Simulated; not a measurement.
The numbers below are computed, except where a source is named.
Charge is removed step by step from the 6p down level of the bohrium ion Bh+, starting from [Hg] 5f14 6p(up 3, down 3) 6d4 7s2. Level of theory: scalar-relativistic Kohn-Sham, PBE, spin-polarised, spherical densities, point nucleus; open shells are filled with parallel spins first (spin-orbit coupling, left out, can overturn this in heavy ions) (a radial shooting solver on a logarithmic mesh with Libxc functionals).

removed (e)  E - E(0) (eV)  eigenvalue (eV)  E minus straight line (eV)
0                    0.000          -51.963                       0.000
0.25                13.335          -54.914                      -1.141
0.5                 27.418          -57.950                      -1.535
0.75                42.269          -61.061                      -1.160
1                   57.906          -64.240                       0.000

Removing the whole electron costs 57.906 eV by Delta-SCF, against 51.963 eV from minus the eigenvalue at the starting occupation. Slater's transition state (half an electron removed) gives 57.950 eV. Integrating minus the eigenvalue over the occupation (Janak's theorem) gives 58.000 eV. In this scalar-relativistic scheme the density is built from large components alone, so the theorem holds only approximately. The mean slope of the eigenvalue, de/dn, is 12.3 eV per electron.

Run times: 5 timed runs behind this took 0.22 s of wall time each, on one thread (processor not recorded).
